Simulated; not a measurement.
Born–Oppenheimer molecular dynamics of F3H4NSi (9 atoms, charge 0, multiplicity 1). It starts at the highest image of a converged band. Of that band: Neighbouring images differ by up to 1.8 eV, so the band resolves the path poorly. A vibrational analysis at the climbing image gives one clearly imaginary mode, 1470i cm⁻¹: a first-order saddle point.

Level of theory: UKS B3LYP-D4/def2-SVP.

```yaml
ensemble: NVE (velocity Verlet)
time_step: 0.5 fs
steps_asked: 200
starting_velocities_drawn_for: 100 K
seed: 8794
```

Frames 5 fs apart, positions in Å, forces in eV/Å.

Velocities at 10 fs (Å/ps):

```
Si 0.46 0.51 0.40
H -2.73 -6.61 4.05
F -1.28 0.47 1.58
F -1.32 -3.30 -0.01
F 1.49 0.74 -0.84
H 9.37 -1.41 5.96
N -0.08 1.91 -1.55
H 0.25 8.03 -4.31
H 2.16 -1.26 -9.14
```

```xyz
9
Properties=species:S:1:pos:R:3:forces:R:3 time_fs=10 energy_less_start_eV=0.046 T=49
Si -0.664 -0.388 -0.093 1.46 0.44 -0.67
H 0.720 -1.327 0.578 0.04 0.09 -0.02
F -0.596 -1.357 -1.372 0.11 -0.36 -0.12
F -1.422 -0.773 1.246 -0.47 -0.18 0.78
F -1.714 0.667 -0.706 -0.64 0.51 -0.10
H 1.157 -0.355 0.459 -0.14 -0.04 -0.04
N 0.786 0.820 0.026 -0.35 -0.35 0.06
H 0.636 1.599 0.677 0.08 -0.02 -0.01
H 1.140 1.196 -0.862 -0.10 -0.09 0.11
9
Properties=species:S:1:pos:R:3:forces:R:3 time_fs=15 energy_less_start_eV=0.036 T=61
Si -0.655 -0.384 -0.093 0.89 0.60 -0.14
H 0.721 -1.335 0.594 0.21 0.27 -0.04
F -0.602 -1.357 -1.365 0.20 -0.44 -0.17
F -1.431 -0.790 1.250 -0.12 0.00 0.22
F -1.710 0.674 -0.711 -0.52 0.37 0.02
H 1.171 -0.370 0.478 -0.35 -0.21 -0.08
N 0.783 0.826 0.019 -0.32 -0.59 0.32
H 0.647 1.626 0.645 0.01 -0.01 0.01
H 1.132 1.173 -0.876 0.01 0.02 -0.14
9
Properties=species:S:1:pos:R:3:forces:R:3 time_fs=20 energy_less_start_eV=-0.026 T=129
Si -0.640 -0.374 -0.095 -0.35 1.32 0.05
H 0.765 -1.298 0.605 0.03 -0.49 0.11
F -0.605 -1.363 -1.360 0.37 -0.40 0.16
F -1.441 -0.807 1.257 0.58 0.12 -0.57
F -1.713 0.685 -0.715 -0.30 -0.01 0.19
H 1.119 -0.442 0.486 0.22 -0.61 0.21
N 0.776 0.825 0.015 -0.27 0.18 -0.29
H 0.659 1.650 0.612 -0.13 -0.05 -0.06
H 1.117 1.145 -0.903 -0.15 -0.06 0.20
9
Properties=species:S:1:pos:R:3:forces:R:3 time_fs=25 energy_less_start_eV=-0.305 T=438
Si -0.628 -0.352 -0.097 -1.23 2.11 -0.28
H 0.818 -1.382 0.643 -0.08 -1.22 0.28
F -0.603 -1.373 -1.352 0.55 -0.17 0.78
F -1.444 -0.823 1.257 1.22 0.15 -1.10
F -1.720 0.696 -0.717 -0.25 -0.26 0.24
H 1.112 -0.645 0.539 0.53 -0.44 0.27
N 0.762 0.824 0.009 -0.48 -0.30 0.07
H 0.640 1.666 0.571 -0.27 0.03 0.00
H 1.079 1.113 -0.913 0.01 0.11 -0.27
9
Properties=species:S:1:pos:R:3:forces:R:3 time_fs=30 energy_less_start_eV=-0.939 T=1138
Si -0.625 -0.313 -0.101 -1.31 1.49 -0.61
H 0.871 -1.688 0.736 0.18 -0.21 0.11
F -0.594 -1.386 -1.335 0.60 0.23 1.27
F -1.432 -0.837 1.243 1.44 0.21 -1.18
F -1.731 0.705 -0.717 -0.54 -0.08 0.09
H 1.206 -0.991 0.659 0.07 -0.57 0.16
N 0.742 0.819 0.001 -0.21 -0.73 -0.13
H 0.563 1.680 0.525 -0.15 -0.22 -0.05
H 1.031 1.093 -0.949 -0.08 -0.12 0.34
9
Properties=species:S:1:pos:R:3:forces:R:3 time_fs=35 energy_less_start_eV=-1.365 T=1608
Si -0.634 -0.263 -0.110 -1.31 -0.36 -0.82
H 0.945 -2.091 0.860 0.21 0.19 0.02
F -0.578 -1.395 -1.302 0.56 0.60 1.36
F -1.402 -0.849 1.214 1.28 0.27 -0.83
F -1.748 0.712 -0.715 -1.05 0.43 -0.22
H 1.347 -1.435 0.817 -0.08 -0.37 0.07
N 0.718 0.800 -0.006 0.00 -0.88 0.57
H 0.452 1.657 0.476 0.09 0.05 0.13
H 0.981 1.059 -0.950 0.30 0.06 -0.28
9
Properties=species:S:1:pos:R:3:forces:R:3 time_fs=40 energy_less_start_eV=-1.552 T=1815
Si -0.654 -0.215 -0.126 -1.22 -1.93 -0.96
H 1.040 -2.506 0.993 -0.38 -0.48 0.00
F -0.555 -1.397 -1.252 0.45 0.61 0.91
F -1.356 -0.857 1.176 0.77 0.19 -0.05
F -1.779 0.725 -0.716 -1.43 0.83 -0.48
H 1.498 -1.919 0.988 0.42 0.48 0.01
N 0.695 0.770 -0.006 0.76 0.41 0.10
H 0.366 1.631 0.447 0.47 -0.02 -0.01
H 0.983 1.025 -0.963 0.17 -0.08 0.48
9
Properties=species:S:1:pos:R:3:forces:R:3 time_fs=45 energy_less_start_eV=-1.675 T=1952
Si -0.685 -0.183 -0.151 -0.76 -1.52 -0.92
H 1.124 -2.937 1.126 0.31 0.34 0.01
F -0.526 -1.392 -1.192 0.33 0.03 -0.14
F -1.301 -0.862 1.137 0.02 -0.08 0.99
F -1.827 0.748 -0.722 -1.22 0.68 -0.43
H 1.671 -2.391 1.162 -0.32 -0.31 -0.02
N 0.683 0.744 -0.002 0.78 0.55 0.55
H 0.379 1.616 0.428 0.42 0.28 0.22
H 1.042 0.985 -0.918 0.43 0.03 -0.25
9
Properties=species:S:1:pos:R:3:forces:R:3 time_fs=50 energy_less_start_eV=-1.742 T=2025
Si -0.721 -0.162 -0.183 -0.06 0.56 -0.38
H 1.222 -3.343 1.257 0.16 0.15 0.01
F -0.493 -1.387 -1.133 0.31 -0.90 -1.42
F -1.245 -0.869 1.111 -0.59 -0.23 1.70
F -1.891 0.779 -0.734 -0.52 0.03 -0.16
H 1.830 -2.882 1.337 -0.18 -0.13 -0.03
N 0.685 0.729 0.009 0.68 1.08 -0.21
H 0.495 1.639 0.447 0.26 -0.28 0.04
H 1.177 0.937 -0.874 -0.07 -0.28 0.45
9
Properties=species:S:1:pos:R:3:forces:R:3 time_fs=55 energy_less_start_eV=-1.696 T=1974
Si -0.759 -0.138 -0.217 0.68 1.58 0.65
H 1.331 -3.737 1.389 -0.51 -0.27 -0.10
F -0.456 -1.393 -1.092 0.22 -1.06 -1.96
F -1.197 -0.878 1.105 -0.80 0.14 1.33
F -1.961 0.811 -0.748 0.25 -0.64 0.12
H 1.973 -3.378 1.509 0.50 0.28 0.09
N 0.697 0.729 0.018 -0.34 0.14 -0.16
H 0.666 1.627 0.489 -0.12 0.05 0.22
H 1.322 0.835 -0.773 0.13 -0.23 -0.19
9
Properties=species:S:1:pos:R:3:forces:R:3 time_fs=60 energy_less_start_eV=-1.549 T=1812
Si -0.790 -0.101 -0.247 1.41 0.36 1.40
H 1.423 -4.136 1.516 0.48 0.20 0.11
F -0.416 -1.411 -1.074 -0.20 0.12 -1.45
F -1.158 -0.885 1.115 -0.82 0.82 0.25
F -2.027 0.834 -0.761 0.82 -1.02 0.29
H 2.132 -3.866 1.683 -0.48 -0.19 -0.11
N 0.706 0.734 0.022 -0.38 0.16 -0.64
H 0.813 1.596 0.563 -0.31 -0.31 -0.16
H 1.462 0.677 -0.673 -0.51 -0.14 0.31
9
Properties=species:S:1:pos:R:3:forces:R:3 time_fs=65 energy_less_start_eV=-1.339 T=1580
Si -0.809 -0.062 -0.265 1.81 -1.45 1.65
H 1.542 -4.518 1.648 0.12 0.03 0.03
F -0.379 -1.427 -1.075 -0.71 1.48 -0.72
F -1.130 -0.881 1.128 -0.87 1.29 -0.60
F -2.084 0.845 -0.770 1.28 -1.19 0.42
H 2.263 -4.369 1.853 -0.12 -0.03 -0.03
N 0.705 0.741 0.017 -1.17 -0.27 -0.78
H 0.894 1.526 0.621 -0.22 0.22 0.08
H 1.520 0.480 -0.529 -0.12 -0.09 -0.04
```

Of the whole run (100 fs, mean temperature of the second half 1752 K): The conserved energy stayed within 0.042 meV per atom of its start (net change -0.026 meV per atom), so the integration is sound. The kinetic energy rose, since the run started high on the potential surface and went downhill. It ends in pieces (F3H2NSi + H2), so much of that is their flight and rotation, not heat. A run of 0.1 ps of so small a system gives no equilibrium averages. The orbitals were unrestricted but ended closed-shell.

Time of the run: 7.2 min on 2 threads of Intel(R) Xeon(R) Platinum 8375C CPU @ 2.90GHz (Ice Lake) (shared host), peak memory 0.28 GiB.
